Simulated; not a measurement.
Results of a calculation; reference values are marked as such.
The selenium ion Se2+, 32 electrons, occupied as [Ar] 3d10 4s2 4p2 (the NIST ground configuration). Code: a radial shooting solver on a logarithmic mesh with Libxc functionals. Model: scalar-relativistic Kohn-Sham, PBE, spin-unpolarised, spherical densities, finite nucleus; Fermi nuclear charge, rms radius 4.14 fm.

Unscreened Slater integrals over Kohn-Sham orbitals (cm^-1).

integral    value
F0(4p,4p)   99570
F2(4p,4p)   52565
F0(4p,4s)  107050
G1(4p,4s)   71365
F0(4p,3d)  129030
F2(4p,3d)   27082
G1(4p,3d)  9458.2
G3(4p,3d)  8572.3
F0(4p,3p)  129730
F2(4p,3p)   25213
G0(4p,3p)  6256.2
G2(4p,3p)  7236.8
F0(4s,4s)  116850
F0(4s,3d)  148520
G2(4s,3d)   13497
F0(4s,3p)  149530
G1(4s,3p)   10056
F0(3d,3d)  321280
F2(3d,3d)  152510
F4(3d,3d)   95673
F0(3d,3p)  327170
F2(3d,3p)  156550
G1(3d,3p)  190180
G3(3d,3p)  117390
F0(3p,3p)  336300
F2(3p,3p)  168480

Derived for the open shells (J is the average intra-shell exchange parameter used in DFT+U). 4p: J = F2/5 = 10510 cm^-1; in LS coupling 1D lies 6 F2/25 = 12620 cm^-1 above 3P.

Timing: the calculation behind this needed 0.13 s of wall time on one thread (processor not recorded).
